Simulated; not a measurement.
Question: Rf+, configuration [Rn] 5f14 6d1 7s2 (the NIST ground configuration). All-electron calculation, scalar-relativistic Kohn-Sham, PW91, spin-polarised, spherical densities, finite nucleus; open shells are filled with parallel spins first (spin-orbit coupling, left out, can overturn this in heavy ions); Fermi nuclear charge, rms radius 5.95 fm (estimated from 0.836 A^(1/3) + 0.57 fm). Program: a radial shooting solver on a logarithmic mesh with Libxc functionals. Some entries of the table are withheld. Estimate them.

orbital,occ.,eigenvalue (hartree),<1/r> (bohr^-1)
1s down,1,-5794.041,156.3
1s up,1,-5794.041,156.3
2s up,1,-1138.854,36.93
2s down,1,-1138.853,36.93
2p up,3,-897.5279,28.36
2p down,3,-897.5274,28.36
3s up,1,-298.6638,13.40
3s down,1,-298.6637,13.40
3p up,3,-233.4464,11.05
3p down,3,-233.4463,11.05
3d up,5,-187.3604,10.07
3d down,5,-187.3601,10.07
4s up,1,-81.60765,5.875
4s down,1,-81.60727,5.875
4p up,3,-60.42328,4.963
4p down,3,-60.42292,4.963
4d up,5,-42.85810,4.467
4d down,5,-42.85767,4.467
4f up,7,-25.56091,4.123
4f down,7,-25.56054,4.123
5s up,1,-19.55739,2.744
5s down,1,-19.55648,2.744
5p up,3,-12.67716,2.303
5p down,3,-12.67647,2.303
5d up,5,-6.54020,1.943
5d down,5,-6.53953,1.943
6s up,1,-3.15061,1.172
6s down,1,-3.14393,1.174
6p up,3,-1.54265,0.8899
6p down,3,-1.52834,0.8931
5f up,7,-0.95558,(1)
5f down,7,-0.95179,(2)
7s up,1,-0.47007,0.4158
7s down,1,-0.44940,0.4116
6d up,1,(3),0.5241
6d down,0,(4),0.5222
7p up,0,-0.24062,0.2903
7p down,0,-0.22828,0.2837

Answer: 
(1) 5f up <1/r> (bohr^-1): 1.407
(2) 5f down <1/r> (bohr^-1): 1.410
(3) 6d up eigenvalue (hartree): -0.35781
(4) 6d down eigenvalue (hartree): -0.33608

Time and hardware: the calculation behind this took 0.4 s on one thread (processor not recorded).
